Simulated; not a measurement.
Total energies of Fe(CO)5 (FeC₅O₅) from the program at PBE-D4/def2-TZVP, gas phase (1 Eh = 27.2114 eV = 2625.5 kJ/mol). The reference geometry is relaxed at r2SCAN-D4/def2-SVP.

```json
{"state": "charge 0 singlet", "geometry": "reference", "energy (Eh)": "-1829.95136"}
{"state": "charge 1 doublet", "geometry": "reference", "energy (Eh)": "-1829.62118"}
{"state": "charge 1 doublet", "geometry": "relaxed at r2SCAN-D4/def2-SVP", "energy (Eh)": "-1829.64859"}
{"state": "charge 0 triplet", "geometry": "relaxed at r2SCAN-D4/def2-SVP", "energy (Eh)": "-1829.87740"}
{"state": "free Fe atom (quintet)", "geometry": "–", "energy (Eh)": "-1263.41913"}
{"state": "free C atom (triplet)", "geometry": "–", "energy (Eh)": "-37.79597"}
{"state": "free O atom (triplet)", "geometry": "–", "energy (Eh)": "-75.00967"}
```

Question: Work out the vertical ionisation energy to the doublet.

Answer: E(charge 1 doublet) − E(charge 0 singlet) = -1829.62118 − (-1829.95136) = 0.33018 Eh = 8.98 eV. For comparison, −ε of the highest occupied level is 6.31 eV at this level, 2.67 eV less.

Question: How much does the charge 1 doublet relax, and what is the adiabatic ionisation energy?

Answer: Relaxation: -1829.62118 − (-1829.64859) = 0.02741 Eh = 0.75 eV. Adiabatic ionisation energy: 0.30277 Eh = 8.24 eV, without zero-point energy. 

Question: Which of the charge 0 states is lowest, and how far above it are the others?

Answer: The singlet. triplet: -1829.87740 − (-1829.95136) = 0.07396 Eh = 194.2 kJ/mol.

Question: What is the binding energy per atom against free atoms?

Answer: Atoms: 1 × (-1263.41913) + 5 × (-37.79597) + 5 × (-75.00967) = -1827.44733 Eh. Binding: -1827.44733 − (-1829.95136) = 2.50403 Eh = 68.14 eV, or 6.19 eV for each of 11 atoms (no zero-point energy, no counterpoise term).

Timing: 4 timed runs behind this (PBE-D4/def2-TZVP single point; inputs of 11 atoms) needed 2.9 to 18 s of wall time each, on 4 threads of Intel Xeon 6975P-C. Launch command: `dft run in.yaml --threads 4 --pin off --events-out ev --progress --plain --max-ram 8704MiB`. The hosts were shared, so the times are rough. The program was a development build.
